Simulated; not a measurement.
Values are calculated unless marked as measured or tabulated.
Polarisability of the selenium ion Se5+, [Ar] 3d10 4s1, at imaginary frequency. Level of theory: non-relativistic Kohn-Sham, LDA (Slater exchange, VWN5 correlation), spin-polarised, spherical densities, point nucleus; open shells are filled with parallel spins first (a radial shooting solver on a logarithmic mesh with Libxc functionals). Response by self-consistent Sternheimer equations with the Hartree and adiabatic LDA kernel.

| w (hartree) | alpha1(iw) (bohr^3) | alpha2(iw) (bohr^5) |
|---|---|---|
| 0.00266 | 3.025 | 3.650 |
| 0.0143 | 3.023 | 3.650 |
| 0.0360 | 3.014 | 3.647 |
| 0.0697 | 2.982 | 3.640 |
| 0.118 | 2.906 | 3.620 |
| 0.186 | 2.749 | 3.577 |
| 0.280 | 2.471 | 3.489 |
| 0.413 | 2.061 | 3.319 |
| 0.605 | 1.570 | 3.011 |
| 0.892 | 1.104 | 2.514 |
| 1.35 | 0.7443 | 1.837 |
| 2.12 | 0.4950 | 1.126 |
| 3.59 | 0.3138 | 0.5709 |
| 6.94 | 0.1621 | 0.2304 |
| 17.5 | 0.04680 | 0.05508 |

Static values: alpha1 = 3.025 bohr^3 (0.4483 angstrom^3; uncoupled 3.930), alpha2 = 3.650 bohr^5, alpha3 = 9.699 bohr^7. C6 = 4.981, C8 = 40.48, triple-dipole C9 = 9.935 atomic units. One-pole (London) frequency 4 C6 / (3 alpha1^2) = 0.726 hartree, against 2.781 for minus the highest occupied eigenvalue. The dipole shielding factor is 0.853, as the force sum rule N/Z = 0.853 demands.

Timing: the calculation behind this took 0.55 s (wall time) on one thread (processor not recorded).
